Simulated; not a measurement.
Mc I, 115 electrons, occupied as [Rn] 5f14 6d8 7s2 7p3 6f2 (a chosen configuration; the ground configuration is not known). Calculated with a radial shooting solver on a logarithmic mesh with Libxc functionals: Dirac Kohn-Sham, PBE, spin-unpolarised, spherical densities, finite nucleus; open shells fill j = l - 1/2 first; Fermi nuclear charge, rms radius 6.1 fm (estimated from 0.836 A^(1/3) + 0.57 fm).

Normalised radial functions P(r) = r R(r) (large component), r in bohr:

```
   r/bohr * 6f7/2 (the largest magnitude, 0.308, reaches the edge; | marks zero)
0.0005208                             *
0.0007464                             *
  0.00107                             *
 0.001521                             *
  0.00218                             *
 0.003125                             *
 0.004444                             *
  0.00637                             *
  0.00913                             *
  0.01298                             *
  0.01861                             *
  0.02667                             *
  0.03792                             *
  0.05436                             *
  0.07791                             |*
   0.1108                             | *
   0.1588                             |  *
   0.2276                             | *
   0.3236                            *|
   0.4638                         *   |
   0.6648                          *  |
   0.9453                             | *
    1.355                             |      *
    1.942                             |          *
    2.762                             |              *
    3.958                             |                 *
    5.673                             |                      *
    8.067                             |                          *
    11.56                             |                        *
    16.57                             |            *
    23.57                             |   *
    33.78                             *
```

6f7/2 (empty): eigenvalue -0.531 eV, 2 radial nodes at r = 0.283, 0.841 bohr, <r> = 9.82 bohr, 90 % of the charge inside 15.3 bohr.

Time and hardware: the calculation behind this took 0.33 s on one thread (processor not recorded).
